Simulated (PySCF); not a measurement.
B(Cl)(Me)(NMe2) (C3H9BClN), SMILES CB(Cl)N(C)C.

Coordinates come from a B3LYP-D3(BJ)/def2-SVP optimisation. One conformer was computed; it need not be the lowest.

Vertical ionisation energy (IE) and electron affinity (EA) in eV. Rows of orbital energies are one-electron estimates. Where ΔSCF, EOM or ADC give a negative EA the extra electron is unbound and the value depends on the basis.

```csv
level,IE,EA
"−ε(HOMO), −ε(LUMO), r2SCAN/def2-TZVP (PySCF)",6.20,0.10
"−ε(HOMO), −ε(LUMO), PBE/def2-TZVP (PySCF)",5.97,0.44
```
